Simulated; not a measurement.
Results of a calculation; reference values are marked as such.
Isoelectronic series with 49 electrons, each ion in its NIST ground configuration. Level of theory: Dirac Kohn-Sham, BLYP, spin-unpolarised, spherical densities, finite nucleus; open shells fill j = l - 1/2 first; Fermi nuclear charge, rms radius of each element as measured or else 0.836 A^(1/3) + 0.57 fm (a radial shooting solver on a logarithmic mesh with Libxc functionals). Total energies (hartree) and mean radii <r> (bohr):

ion        configuration  E (hartree)   4d5/2   4d3/2   4p3/2
In     [Kr] 4d10 5s2 5p1  -5883.69457   1.192   1.175  0.9315
Te3+   [Kr] 4d10 5s2 5p1  -6795.28449  0.9703  0.9586  0.8293
Cs6+   [Kr] 4d10 5s2 5p1   -7782.2149  0.8303  0.8206  0.7453
Ce9+   [Kr] 4d10 5s2 5p1   -8845.5651  0.7304  0.7217  0.6761
Pm12+  [Kr] 4d10 4f1 5s2   -9987.2827  0.6599  0.6516  0.6218
Gd15+      [Kr] 4d10 4f3  -11209.3318  0.6076  0.5993  0.5786
Ho18+      [Kr] 4d10 4f3  -12514.4167  0.5560  0.5479  0.5363
Yb21+      [Kr] 4d10 4f3  -13903.4729  0.5127  0.5048  0.4996
Ta24+      [Kr] 4d10 4f3  -15378.8995  0.4759  0.4680  0.4674
Os27+      [Kr] 4d10 4f3  -16943.2829  0.4441  0.4363  0.4390
Au30+      [Kr] 4d10 4f3  -18599.6436  0.4164  0.4086  0.4137
Pb33+      [Kr] 4d10 4f3  -20351.2324  0.3920  0.3841  0.3911
At36+      [Kr] 4d10 4f3  -22201.9108  0.3703  0.3624  0.3708

Time and hardware: 13 timed runs behind this took 0.12 to 0.14 s of wall time each (median 0.12 s), on one thread (processor not recorded).
